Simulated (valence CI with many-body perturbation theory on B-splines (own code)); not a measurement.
# E1 transitions of Fm³⁶⁺

Computed by configuration interaction combined with many-body perturbation theory (CI+MBPT): four valence electrons over a frozen Dirac-Fock core [Kr] 4d10 4f14, a basis of 11 s, 11 p, 10 d, 8 f, 5 g, 2 h functions for each j, with the one-electron correlation potential Σ1 (screened to all orders), the two-electron term Σ2, the three-electron term Σ3, Breit, model QED; selected single and double excitations, second order for the rest, scaled by the run's own slope (own B-spline code, finite nucleus).

The last digits are not significant, and no measured levels were compared; by estimate large intervals hold to a few tenths of a per cent, small ones and those within an open d or f shell to about a per cent. The list stops below the first excitations out of the core.

Lines 1 to 7 of 7 in falling wavelength, among levels below 2016300 cm⁻¹, chosen from the strongest by gf and those to the six lowest levels. Wavelengths and rates use the calculated energies. Electric multipoles are in the length gauge, E1 and E2 with the static RPA response of the core. Weak lines are less certain than strong ones. Lines between different terms over intervals too small for the method are left out, as are lines whose strength nearly cancels.

Levels are named by their leading jj configuration (3d3/2^4 stands for four electrons in 3d with j = 3/2), which in mixed levels can hold well under half, so a name can repeat and another be missing.

| λ vac (Å) | Upper | Lower | A (s⁻¹) | log gf | Branch % |
| --- | --- | --- | --- | --- | --- |
| 385.0 | (5s^2 5p3/2^2) J=2 | (5s 5p1/2^2 5p3/2) J=1 | 5.98e+06 | -3.18 | 16.1 |
| 294.1 | (5s^2 5p3/2^2) J=2 | (5s 5p1/2^2 5p3/2) J=2 | 9.48e+06 | -3.21 | 25.5 |
| 153.3 | (5s 5p1/2^2 5p3/2) J=2 | (5s^2 5p1/2 5p3/2) J=2 | 1.38e+10 | -0.61 | 47.3 |
| 147.8 | (5s 5p1/2^2 5p3/2) J=2 | (5s^2 5p1/2 5p3/2) J=1 | 1.53e+10 | -0.60 | 52.7 |
| 136.5 | (5s 5p1/2^2 5p3/2) J=1 | (5s^2 5p1/2 5p3/2) J=2 | 4.25e+10 | -0.45 | 5.4 |
| 132.1 | (5s 5p1/2^2 5p3/2) J=1 | (5s^2 5p1/2 5p3/2) J=1 | 1.15e+10 | -1.05 | 1.5 |
| 57.81 | (5s 5p1/2^2 5p3/2) J=1 | (5s^2 5p1/2^2) J=0 | 7.31e+11 | 0.04 | 93.1 |

Run time: a run of the calculation behind this took 1.8 min of wall time on one thread of Arm Neoverse V1. The host was shared with other jobs.
